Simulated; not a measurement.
`C[Si]([SiH3])Cl` radical. Total charge 0; spin multiplicity 2.

| atom | x (Å) | y (Å) | z (Å) |
| --- | --- | --- | --- |
| C1 | 0.779 | 1.570 | 0.306 |
| Si2 | 0.446 | -0.199 | 0.821 |
| Si3 | -1.214 | -1.296 | -0.405 |
| Cl4 | 2.214 | -1.269 | 0.644 |
| H5 | -0.139 | 2.159 | 0.378 |
| H6 | 1.138 | 1.606 | -0.726 |
| H7 | 1.535 | 2.023 | 0.951 |
| H8 | -1.374 | -2.675 | 0.123 |
| H9 | -0.893 | -1.366 | -1.859 |
| H10 | -2.493 | -0.554 | -0.234 |

(1) List the harmonic frequencies (cm⁻¹, unscaled) at PBE0-D4/def2-TZVP. (Best estimate.)

(2) Is this a minimum?

(3) Give the ideal-gas thermochemistry at 298.15 K and 1 bar (rigid rotor, harmonic oscillator; point group C1, symmetry number 1).

(4) And at 400, 500, 600, 800 and 1000 K?

(5) Rotational constants (cm⁻¹)?

## Answers

(1) The calculation gave: 97, 108, 141, 152, 190, 390, 498, 504, 535, 712, 764, 793, 867, 929, 934, 1261, 1435, 1441, 2199, 2218, 2237, 3043, 3129, 3143.

(2) Yes, all 24 modes are real.

(3) Zero-point energy 165.8 kJ/mol; H(298) − E = 188.2 kJ/mol; entropy 366.5 J/(mol·K), of which translation 167.4, rotation 115.6, vibration 77.7, electronic 5.8; G(298) − E = 78.9 kJ/mol. Modes under 100 cm⁻¹ are hindered rotations or soft bends, so the harmonic entropy is rough.

(4) 
| T (K) | H − E (kJ/mol) | S (J/mol/K) | G − E (kJ/mol) |
| --- | --- | --- | --- |
| 400 | 200.6 | 402.0 | 39.8 |
| 500 | 214.3 | 432.5 | -2.0 |
| 600 | 229.3 | 459.8 | -46.6 |
| 800 | 262.2 | 507.1 | -143.5 |
| 1000 | 298.2 | 547.2 | -249.0 |

(5) 0.1318, 0.07162, 0.04993.

Wall times of runs on this molecule (10 atoms): PBE0-D4/def2-TZVP relaxation, 36 s; PBE0-D4/def2-TZVP vibrational analysis, 2.5 min. They ran on 4 threads of Arm Neoverse V2. The hosts were shared, so the times are rough. The program was a development build.
